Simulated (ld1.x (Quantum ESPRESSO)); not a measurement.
# bromine: TM pseudisation with PBE, scalar-relativistic reference atom.

ld1.x (Quantum ESPRESSO) 7.5 was run on this input:

```
&input
   title='Br', zed=35., rel=1, dft='PBE', iswitch=3,
   config='[Ar] 3d10 4s1 4p6 4d-2',
   nld=3, rlderiv=1.85, eminld=-4.0, emaxld=5.0, deld=0.02
 /
 &inputp
   pseudotype=2, tm=.true., lloc=1,
   nlcc=.false.,
   file_pseudopw='Br.UPF', file_wfcaegen='ae.wfc', file_wfcncgen='nc.wfc', file_beta='beta', file_chi='chi'
 /
3
4S  1  0   1.00   0.00  1.55  1.55  0.0
4D  3  2  -2.00  -0.20  1.40  1.40  0.0
4P  2  1   6.00   0.00  1.70  1.70  0.0
 &test
   configts(1)='4s1 4p6'
 /
```

Command:

```bash
ld1.x < Br.in > Br.out
```

Output (shortened: banner, matrices, multipoles, cross overlaps and the repeated all-electron block are left out):

```
Program LD1 v.7.5
     --------------------------- All-electron run ----------------------------

     Br
     scalar relativistic calculation

     atomic number is 35.00
     dft =PBE   lsd =0 sic =0 latt =0  beta=0.20 tr2=1.0E-14
     Exchange-correlation= PBE
                           (   1   4   3   4   0   0   0)
     mesh =1213 r(mesh) =  98.95369 a.u. xmin = -7.00 dx = 0.01250
     1 Ry =  13.60569312 eV, c = 137.03599908

     n l     nl                  e(Ry)          e(Ha)          e(eV)
     1 0     1S 1( 2.00)      -978.9825      -489.4913    -13319.7357
     2 0     2S 1( 2.00)      -127.4960       -63.7480     -1734.6712
     2 1     2P 1( 6.00)      -112.4618       -56.2309     -1530.1209
     3 0     3S 1( 2.00)       -17.6147        -8.8074      -239.6605
     3 1     3P 1( 6.00)       -12.8673        -6.4337      -175.0689
     3 2     3D 1(10.00)        -5.0174        -2.5087       -68.2652
     4 0     4S 1( 1.00)        -1.5380        -0.7690       -20.9252
     4 1     4P 1( 6.00)        -0.6217        -0.3108        -8.4584

     final scf error:  8.4E-15 reached in  36 iterations

     Etot =   -5211.920279 Ry,   -2605.960139 Ha,  -70911.787892 eV

     Ekin =    5324.644509 Ry,    2662.322254 Ha,   72445.479172 eV
     Encl =  -12564.315954 Ry,   -6282.157977 Ha, -170946.227175 eV
     Eh   =    2211.819208 Ry,    1105.909604 Ha,   30093.333382 eV
     Exc  =    -184.068040 Ry,     -92.034020 Ha,   -2504.373272 eV

     normalization and overlap integrals

     s(1S/1S) =  1.000000  <r> =   0.0427  <r2> =    0.0025  r(max) =   0.0279
     s(2S/2S) =  1.000000  <r> =   0.1895  <r2> =    0.0424  r(max) =   0.1584
     s(2P/2P) =  1.000000  <r> =   0.1654  <r2> =    0.0335  r(max) =   0.1280
     s(3S/3S) =  1.000000  <r> =   0.5513  <r2> =    0.3497  r(max) =   0.4817
     s(3P/3P) =  1.000000  <r> =   0.5639  <r2> =    0.3725  r(max) =   0.4817
     s(3D/3D) =  1.000000  <r> =   0.5896  <r2> =    0.4312  r(max) =   0.4305
     s(4S/4S) =  1.000000  <r> =   1.6619  <r2> =    3.1679  r(max) =   1.4115
     s(4P/4P) =  1.000000  <r> =   2.0696  <r2> =    5.0426  r(max) =   1.6606

     ------------------------ End of All-electron run ------------------------

     --------------------- Generating NC pseudopotential ---------------------

      Generating local pot.: lloc=1, matching radius rcloc =   1.7000

      Wfc   4S  rcut= 1.560  Using Troullier-Martins method

      Wfc   4D  rcut= 1.411  Using Troullier-Martins method

     ------------------- End of pseudopotential generation -------------------

     Computing logarithmic derivative in   1.84674
     Computing logarithmic derivative in   1.84674
     Computing the partial wave expansion
     R is outside the sphere for l=    0 j= 0.00
       no projector for channel:   1
     R is outside the sphere for l=    2 j= 0.00

     ---------------------- Testing the pseudopotential ----------------------

     Br
     scalar relativistic calculation

     atomic number is 35.00   valence charge is  7.00
     dft =PBE   lsd =0 sic =0 latt =0  beta=0.20 tr2=1.0E-14
     mesh =1213 r(mesh) =  98.95369 xmin = -7.00 dx = 0.01250

     n l     nl             e AE (Ry)        e PS (Ry)    De AE-PS (Ry)
     1 0     4S   1( 1.00)       -1.53798       -1.53799        0.00001
     2 1     4P   1( 6.00)       -0.62168       -0.62168        0.00000

     eps = 3.2E-16  iter = 13

     Etot =   -5211.920279 Ry,   -2605.960139 Ha,  -70911.787892 eV
     Etotps =   -25.839172 Ry,     -12.919586 Ha,    -351.559849 eV

     Ekin =       9.133616 Ry,       4.566808 Ha,     124.269180 eV
     Encl =     -52.089964 Ry,     -26.044982 Ha,    -708.720061 eV
     Ehrt =      22.029948 Ry,      11.014974 Ha,     299.732709 eV
     Ecxc =      -4.961009 Ry,      -2.480504 Ha,     -67.497963 eV
     Epseu=       0.048236 Ry,       0.024118 Ha,       0.656286 eV

     ---------------------- End of pseudopotential test ----------------------
```

Note: ghost state, extra bound levels that the all-electron valence spectrum of the same l lacks: d at -65.0 eV. A true bound ghost makes a file unfit for plane-wave use.

Generation and configuration tests took about 4.3 s on one core of a shared server CPU.

Transferability test of the new file with ld1.x, input:

```
&input
   title='Br', zed=35., rel=1, dft='PBE', iswitch=2,
   config='[Ar] 3d10 4s1 4p6 4d-2'
 /
 &test
   file_pseudo='Br.UPF', nconf=8,
   configts(1)='4s1 4p6',
   configts(2)='4s2 4p5',
   configts(3)='4s2 4p4',
   configts(4)='4s2 4p3',
   configts(5)='4s2 4p2',
   configts(6)='4s2 4p1',
   configts(7)='4s2 4p5.3',
   configts(8)='4s1 4p5'
 /
```

```bash
ld1.x < Br.test.in > Br.test.out
```

Pseudopotential blocks of its output, shortened (energy terms left out):

```
     ---------------------- Testing the pseudopotential ----------------------

     n l     nl             e AE (Ry)        e PS (Ry)    De AE-PS (Ry)
     1 0     4S   1( 1.00)       -1.53798       -1.53799        0.00001
     2 1     4P   1( 6.00)       -0.62168       -0.62168        0.00000

     eps = 3.4E-16  iter = 13

     Etot =   -5211.920279 Ry,   -2605.960139 Ha,  -70911.787892 eV
     Etotps =   -25.839172 Ry,     -12.919586 Ha,    -351.559849 eV

     ---------------------- End of pseudopotential test ----------------------

          ---------------------- Testing the pseudopotential ----------------------

     n l     nl             e AE (Ry)        e PS (Ry)    De AE-PS (Ry)
     1 0     4S   1( 2.00)       -1.47984       -1.48010        0.00026
     2 1     4P   1( 5.00)       -0.57767       -0.57783        0.00016

     eps = 3.6E-15  iter = 18

     Etot =   -5212.829535 Ry,   -2606.414768 Ha,  -70924.158959 eV
     Etotps =   -26.748541 Ry,     -13.374270 Ha,    -363.932439 eV
     dEtot_ae =      -0.909257 Ry
     dEtot_ps =      -0.909369 Ry,   Delta E=       0.000112 Ry

     ---------------------- End of pseudopotential test ----------------------

          ---------------------- Testing the pseudopotential ----------------------

     n l     nl             e AE (Ry)        e PS (Ry)    De AE-PS (Ry)
     1 0     4S   1( 2.00)       -2.23398       -2.23447        0.00048
     2 1     4P   1( 4.00)       -1.28406       -1.28461        0.00055

     eps = 6.5E-15  iter = 11

     Etot =   -5211.906836 Ry,   -2605.953418 Ha,  -70911.604995 eV
     Etotps =   -25.825357 Ry,     -12.912679 Ha,    -351.371885 eV
     dEtot_ae =       0.013443 Ry
     dEtot_ps =       0.013815 Ry,   Delta E=      -0.000372 Ry

     ---------------------- End of pseudopotential test ----------------------

          ---------------------- Testing the pseudopotential ----------------------

     n l     nl             e AE (Ry)        e PS (Ry)    De AE-PS (Ry)
     1 0     4S   1( 2.00)       -3.07502       -3.07597        0.00095
     2 1     4P   1( 3.00)       -2.07453       -2.07594        0.00142

     eps = 6.3E-15  iter = 13

     Etot =   -5210.233974 Ry,   -2605.116987 Ha,  -70888.844544 eV
     Etotps =   -24.151275 Ry,     -12.075638 Ha,    -328.594840 eV
     dEtot_ae =       1.686305 Ry
     dEtot_ps =       1.687897 Ry,   Delta E=      -0.001592 Ry

     ---------------------- End of pseudopotential test ----------------------

          ---------------------- Testing the pseudopotential ----------------------

     n l     nl             e AE (Ry)        e PS (Ry)    De AE-PS (Ry)
     1 0     4S   1( 2.00)       -3.98388       -3.98526        0.00138
     2 1     4P   1( 2.00)       -2.93163       -2.93432        0.00269

     eps = 7.0E-15  iter = 10

     Etot =   -5207.736308 Ry,   -2603.868154 Ha,  -70854.862071 eV
     Etotps =   -21.651153 Ry,     -10.825577 Ha,    -294.578946 eV
     dEtot_ae =       4.183971 Ry
     dEtot_ps =       4.188019 Ry,   Delta E=      -0.004049 Ry

     ---------------------- End of pseudopotential test ----------------------

          ---------------------- Testing the pseudopotential ----------------------

     n l     nl             e AE (Ry)        e PS (Ry)    De AE-PS (Ry)
     1 0     4S   1( 2.00)       -4.94764       -4.94811        0.00048
     2 1     4P   1( 1.00)       -3.84312       -3.84647        0.00335

     eps = 3.1E-15  iter = 13

     Etot =   -5204.353576 Ry,   -2602.176788 Ha,  -70808.837653 eV
     Etotps =   -18.264684 Ry,      -9.132342 Ha,    -248.503686 eV
     dEtot_ae =       7.566703 Ry
     dEtot_ps =       7.574488 Ry,   Delta E=      -0.007785 Ry

     ---------------------- End of pseudopotential test ----------------------

          ---------------------- Testing the pseudopotential ----------------------

     n l     nl             e AE (Ry)        e PS (Ry)    De AE-PS (Ry)
     1 0     4S   1( 2.00)       -1.27532       -1.27555        0.00023
     2 1     4P   1( 5.30)       -0.38640       -0.38651        0.00011

     eps = 7.2E-15  iter = 16

     Etot =   -5212.973845 Ry,   -2606.486922 Ha,  -70926.122387 eV
     Etotps =   -26.892917 Ry,     -13.446459 Ha,    -365.896779 eV
     dEtot_ae =      -1.053566 Ry
     dEtot_ps =      -1.053745 Ry,   Delta E=       0.000179 Ry

     ---------------------- End of pseudopotential test ----------------------

          ---------------------- Testing the pseudopotential ----------------------

     n l     nl             e AE (Ry)        e PS (Ry)    De AE-PS (Ry)
     1 0     4S   1( 1.00)       -2.29409       -2.29393       -0.00016
     2 1     4P   1( 5.00)       -1.33246       -1.33263        0.00017

     eps = 6.0E-15  iter = 14

     Etot =   -5210.951055 Ry,   -2605.475528 Ha,  -70898.600937 eV
     Etotps =   -24.869729 Ry,     -12.434864 Ha,    -338.369896 eV
     dEtot_ae =       0.969223 Ry
     dEtot_ps =       0.969444 Ry,   Delta E=      -0.000220 Ry

     ---------------------- End of pseudopotential test ----------------------
```
